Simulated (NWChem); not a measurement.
System meant: AlH3SOCl2; SMILES of its parts S.[Cl][Al]([OH])[Cl]

NWChem input:

```
start job
memory heap 200 mb stack 900 mb global 1100 mb
geometry units angstroms noautosym nocenter noautoz
  Al     0.229533     0.136919    -0.432055
  Cl    -0.058392     2.084189     0.380076
  Cl     1.835617    -0.988370     0.398151
  O     -0.239974    -0.161274    -2.061060
  H      0.280549     0.187445    -2.795865
  S     -1.729032    -1.073874     0.533105
  H     -2.651625    -0.510361    -0.276323
  H     -1.603865    -2.175154    -0.238523
end
basis spherical
  * library def2-svp
end
dft
  xc xtpss03 ctpss03
  iterations 150
end
property
  shielding
end
task dft property
```

End of the output:

```
 Vector   40  Occ=0.000000D+00  E=-1.798866D-03
              MO Center=  3.3D-01,  2.0D-01, -9.4D-01, r^2= 5.2D+00
   Bfn.  Coefficient  Atom+Function         Bfn.  Coefficient  Atom+Function
  ----- ------------  ---------------      ----- ------------  ---------------
     4      0.687949  1 Al s                  3      0.518960  1 Al s
    57     -0.462629  4 O  s                 70      0.349810  5 H  s
     2      0.276257  1 Al s                 84     -0.270629  6 S  px
    77      0.268168  6 S  s                 93     -0.236166  7 H  s
    98     -0.236829  8 H  s                 30      0.226416  2 Cl py

 center of mass
 --------------
 x =   0.06663471 y =   0.03299662 z =  -0.04730294

 moments of inertia (a.u.)
 ------------------
        1176.509929492993           7.232523352858          -3.606450143709
           7.232523352858        1164.270135082872           1.578419472417
          -3.606450143709           1.578419472417        1622.398907661886

     Multipole analysis of the density
     ---------------------------------

     L   x y z        total         alpha         beta         nuclear
     -   - - -        -----         -----         ----         -------
     0   0 0 0     -0.000000    -37.000000    -37.000000     74.000000

     1   1 0 0     -1.410420     -0.362706     -0.362706     -0.685009
     1   0 1 0     -0.868784      0.096032      0.096032     -1.060847
     1   0 0 1     -0.548586      3.180473      3.180473     -6.909532

     2   2 0 0    -38.745782   -226.494500   -226.494500    414.243219
     2   1 1 0      4.249645     -2.177288     -2.177288      8.604221
     2   1 0 1     -2.012258     -1.537487     -1.537487      1.062716
     2   0 2 0    -42.858134   -225.662148   -225.662148    408.466162
     2   0 1 1     -1.354176     -0.039313     -0.039313     -1.275550
     2   0 0 2    -41.000794   -117.023576   -117.023576    193.046358

          -----------------------------------------
          Chemical Shielding Tensors (GIAO, in ppm)
          -----------------------------------------

 ------------------------------------------------------------------------
  xtpss03: d2 not coded                    0
 ------------------------------------------------------------------------
 ------------------------------------------------------------------------
  current input line :
    23: task dft property
 ------------------------------------------------------------------------
 ------------------------------------------------------------------------
 This error has not yet been assigned to a category
 ------------------------------------------------------------------------
 For more information see the NWChem manual at https://nwchemgit.github.io

0: xtpss03: d2 not coded:Received an Error in Communication
```

### Question
What is wrong, and how is it mended?

### Answer
The program stopped with an error. Cause: this functional's second derivatives, which shieldings need, aren't coded here; the fix takes a hybrid GGA instead. This input runs:
```
start job
memory heap 200 mb stack 900 mb global 1100 mb
geometry units angstroms noautosym nocenter noautoz
  Al     0.229533     0.136919    -0.432055
  Cl    -0.058392     2.084189     0.380076
  Cl     1.835617    -0.988370     0.398151
  O     -0.239974    -0.161274    -2.061060
  H      0.280549     0.187445    -2.795865
  S     -1.729032    -1.073874     0.533105
  H     -2.651625    -0.510361    -0.276323
  H     -1.603865    -2.175154    -0.238523
end
basis spherical
  * library def2-svp
end
dft
  xc pbe0
  iterations 150
end
property
  shielding
end
task dft property
```
It converges to -1637.08003 Ha (PBE0/def2-SVP, GIAO).
